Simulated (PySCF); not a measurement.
Intended: C3H9BO3, triplet, geometry from GFN2-xTB (a higher spin typed on purpose: for a closed-shell molecule this is an excited state), BLYP/3-21G in PySCF.

The PySCF input:
```python
from pyscf import gto, scf, dft

mol = gto.M(
    atom='''
B    -0.500376    0.355135    0.528565
O     0.888258    0.876562    0.248112
C     1.085730    2.228268    0.076857
H     0.860408    2.791755    0.992717
H     2.125978    2.387370   -0.222671
H     0.432593    2.615070   -0.718029
O    -0.439314   -0.972391    1.104541
C     0.712669   -1.725330    0.933428
H     1.588288   -1.158056    1.277037
H     0.604192   -2.658980    1.489942
H     0.892838   -1.952870   -0.130689
O    -0.996761    0.327107   -0.910423
C    -1.146723   -0.856825   -1.590462
H    -0.167502   -1.314797   -1.820193
H    -1.735586   -1.585547   -1.019734
H    -1.626859   -0.626517   -2.547978
''',
    basis='3-21g',
    charge=0,
    spin=3,
    verbose=4,
)

mf = dft.UKS(mol)
mf.xc = 'blyp'
mf.kernel()
```

The log (banner, timings and long lists left out):

```
Traceback (most recent call last):
  File "input.py", line 3, in <module>
  File "site-packages/pyscf/gto/mole.py", line 119, in M
  File "site-packages/pyscf/gto/mole.py", line 2604, in build
  File "site-packages/pyscf/gto/mole.py", line 2392, in nelec
RuntimeError: Electron number 56 and spin 3 are not consistent
Note mol.spin = 2S = Nalpha - Nbeta, not 2S+1
```

Task: Find the mistake and give the fix.

Result: spin was given the multiplicity 2S+1, but PySCF reads 2S. The program stops before any SCF cycle: `RuntimeError: Electron number 56 and spin 3 are not consistent`. Mend: spin=2.
```diff
     charge=0,
-    spin=3,
+    spin=2,
 )
```
The mended run converges to -368.02374 Eh.
